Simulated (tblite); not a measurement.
Input of a run (GFN2-xTB geometry optimisation, gas phase (tblite 0.8.0)), started from a force field or distance geometry:
```
{"job": {"kind": "relax", "xc": "GFN2-xTB", "basis": "xTB"}, "charge": 0, "multiplicity": 2}
N      0.003600     2.903800     0.182600
C      0.357400     1.809700     0.093600
C      0.832500     0.432000    -0.018000
C      2.109200     0.027300     0.029900
N      2.374100    -1.236700    -0.087600
S      0.914000    -2.120000    -0.334200
C     -0.032800    -0.597600    -0.228000
C     -1.514100    -0.617500    -0.343500
N     -2.147400    -0.494600     0.958300
H      2.929900     0.772400     0.206200
H     -1.829000     0.219600    -1.027800
H     -1.915200    -1.553700    -0.806100
H     -2.086500     0.455900     1.356900
```

Output (eV, eV/Å):
```
step      E/eV     max force
  0    -669.03386    4.722
  1    -669.40100    1.798
  2    -669.47140    1.170
  3    -669.44781    3.622
  4    -669.50703    0.376
  5    -669.51433    0.276
  6    -669.52519    0.271
  7    -669.52756    0.191
  8    -669.53176    0.269
  9    -669.53399    0.160
 10    -669.53577    0.110
 11    -669.53709    0.116
 12    -669.53845    0.153
 13    -669.53953    0.112
 14    -669.54047    0.084
 15    -669.54141    0.086
 16    -669.54236    0.090
 17    -669.54305    0.076
 18    -669.54352    0.066
 19    -669.54396    0.055
 20    -669.54444    0.072
 21    -669.54493    0.061
 22    -669.54539    0.052
 23    -669.54595    0.058
 24    -669.54695    0.115
 25    -669.54919    0.184
 26    -669.54876    0.657
 27    -669.55387    0.200
 28    -669.55692    0.209
 29    -669.51696    1.456
 30    -669.56246    0.235
 31    -669.56533    0.218
 32    -669.55344    0.940
 33    -669.57192    0.168
 34    -669.57453    0.148
 35    -669.57909    0.359
 36    -669.58198    0.221
 37    -669.58790    0.132
 38    -669.59108    0.169
 39    -669.59607    0.162
 40    -669.59934    0.166
 41    -669.60313    0.141
 42    -669.60545    0.158
 43    -669.60744    0.125
 44    -669.60858    0.157
 45    -669.60953    0.075
 46    -669.61014    0.062
 47    -669.61063    0.071
 48    -669.61097    0.064
 49    -669.61132    0.040
 50    -669.61160    0.039
 51    -669.61183    0.052
 52    -669.61202    0.054
 53    -669.61220    0.031
 54    -669.61235    0.028
 55    -669.61250    0.040
 56    -669.61264    0.041
 57    -669.61274    0.027
 58    -669.61280    0.038
 59    -669.61285    0.035
 60    -669.61295    0.028
 61    -669.61306    0.031
 62    -669.61323    0.030
 63    -669.61343    0.035
 64    -669.61360    0.040
 65    -669.61372    0.036
 66    -669.61380    0.026
 67    -669.61386    0.025
 68    -669.61392    0.019
 69    -669.61395    0.013
 70    -669.61396    0.012
 71    -669.61399    0.014
 72    -669.61402    0.023
 73    -669.61407    0.024
 74    -669.61411    0.020
 75    -669.61415    0.019
 76    -669.61421    0.029
 77    -669.61432    0.055
 78    -669.61453    0.087
 79    -669.61489    0.108
 80    -669.61535    0.094
 81    -669.61582    0.051
 82    -669.61625    0.046
 83    -669.61665    0.097
 84    -669.61700    0.124
 85    -669.61761    0.153
 86    -669.61823    0.091
 87    -669.61942    0.134
 88    -669.62001    0.310
 89    -669.62155    0.222
 90    -669.62027    0.315
 91    -669.62398    0.194
 92    -669.62505    0.066
 93    -669.62634    0.149
 94    -669.62697    0.116
 95    -669.62757    0.046
 96    -669.62772    0.191
 97    -669.62827    0.065
 98    -669.62883    0.059
 99    -669.62958    0.078
100    -669.62983    0.143
101    -669.63028    0.077
102    -669.63075    0.064
103    -669.63137    0.060
104    -669.63169    0.074
105    -669.63214    0.073
106    -669.63311    0.049
107    -669.63361    0.132
108    -669.63390    0.067
109    -669.63410    0.046
110    -669.63424    0.053
111    -669.63439    0.062
112    -669.63451    0.045
113    -669.63464    0.041
114    -669.63483    0.031
115    -669.63495    0.024
116    -669.63504    0.043
117    -669.63510    0.021
118    -669.63515    0.015
119    -669.63519    0.017
120    -669.63520    0.014
121    -669.63522    0.014
122    -669.63525    0.020
123    -669.63529    0.023
124    -669.63535    0.021
125    -669.63543    0.029
126    -669.63554    0.043
127    -669.63569    0.050
128    -669.63588    0.044
129    -669.63602    0.033
130    -669.63598    0.075
131    -669.63609    0.019
132    -669.63615    0.011
133    -669.63617    0.011
134    -669.63620    0.020
135    -669.63622    0.016
136    -669.63627    0.017
137    -669.63632    0.021
138    -669.63638    0.011
139    -669.63636    0.033
140    -669.63641    0.004
```

**Question.** Summarise the run.

**Answer.** The energy falls by 0.603 eV over 140 L-BFGS steps, the largest force on an atom goes from 4.72 to 0.004 eV/Å, and the atoms move by 0.685 Å rms after alignment. The bond that changes most is N5–S6 (ends: nitrogen bonded to C and S; sulfur bonded to C and N), which shortens by 0.095 Å. Bonds longer at the end by more than 0.005 Å: 3 of 13; shorter: 9. Among the angles that change most is C7–C8–N9, from 111.3° to 121.4°. Among the dihedrals that turn most is H11–C8–N9–H13, from -48° to -123°. The energy rose by more than 1e-5 eV at steps 3, 26, 29, 32, 90, 130 and 139. The first step brought 61 % of the lowering.

**Question.** What are the final bond lengths?

**Answer.** N1≡C2 1.147 Å, C2–C3 1.405 Å, C3–C4 1.421 Å, C4–N5 1.299 Å, N5–S6 1.629 Å, S6–C7 1.730 Å, C7–C8 1.492 Å, C8–N9 1.384 Å, C3–C7 1.384 Å, C4–H10 1.076 Å, C8–H11 1.109 Å, C8–H12 1.108 Å, N9–H13 1.016 Å. Numbering counts from 1 in the input's order; the species is `N#CC1=C(C[NH])SN=C1` [radical].

Hardware: Arm Neoverse V1, one thread, shared host with 64 logical CPUs at a one-minute load of 34. Cost: 0.94 s.

Its GFN2-xTB frequencies are all real (lowest 17 cm⁻¹). 2 starts were optimised and ended at 0.00 and 0.71 kcal/mol (GFN2-xTB); the lowest of these is shown.

One conformer stands for the species.

All values are computed, not measured.
